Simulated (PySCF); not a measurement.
Compound: N-methylpyrrolidin-2-one, C5H9NO.
Bonds: C1–N2, N2–C3, C3–C4, C4–C5, C5–C6, C6–O7 (double), N2–C6. Hydrogens: H8, H9, H10 on C1; H11, H12 on C3; H13, H14 on C4; H15, H16 on C5.

Level: wB97X-D/pcSseg-2 in PySCF, non-relativistic, on one gas-phase PBE0-D3(BJ)/def2-TZVP geometry that isn't relaxed in the solvent. The solvent is an IEF-PCM continuum (Bondi radii, 1.10 Å for H, scaled by 1.2). The model holds no explicit solvent molecules, cavitation or dispersion.

Gas phase at wB97X-D/pcSseg-2: HOMO -8.77 eV, LUMO 2.05 eV, dipole 4.10 D.

Q: What does the continuum do to the energy, the frontier levels and the dipole at wB97X-D/pcSseg-2 in chloroform?

A: 
```csv
solvent,ε,E(solvent) − E(gas) (kcal/mol),polarisation term (kcal/mol),distortion of the solute (kcal/mol),HOMO (eV),LUMO (eV),dipole (D)
chloroform,4.711,-5.48,-6.44,0.96,-8.78,2.34,5.14
```

The polarisation term is half the interaction of the solute with the surface charges that it induces; the rest is the cost of distorting the solute's density. The sum is the electrostatic part of solvation alone.

Q: Which radius a makes the point-dipole formula ΔE = −[(ε − 1)/(2ε + 1)]·μ²/a³ give the value in chloroform, with the gas-phase dipole?

A: μ = 1.615 au and |ΔE| = 0.00873 Eh give a = 2.51 Å; the farthest nucleus lies 2.73 Å from the centroid of the nuclei, so such a sphere wouldn't even hold the nuclei. The formula assumes a rigid point dipole at the centre of a sphere.

The pairwise dispersion term of wB97X-D wasn't added to the energies; at a given geometry it leaves orbitals and properties as they are.

Cost: of two timed runs behind this (wB97X-D/pcSseg-2 NMR shielding; inputs of 16 atoms), the shorter took 74 s of wall time and the longer 75 s, on one thread of Arm Neoverse V2. The hosts were shared with other jobs.
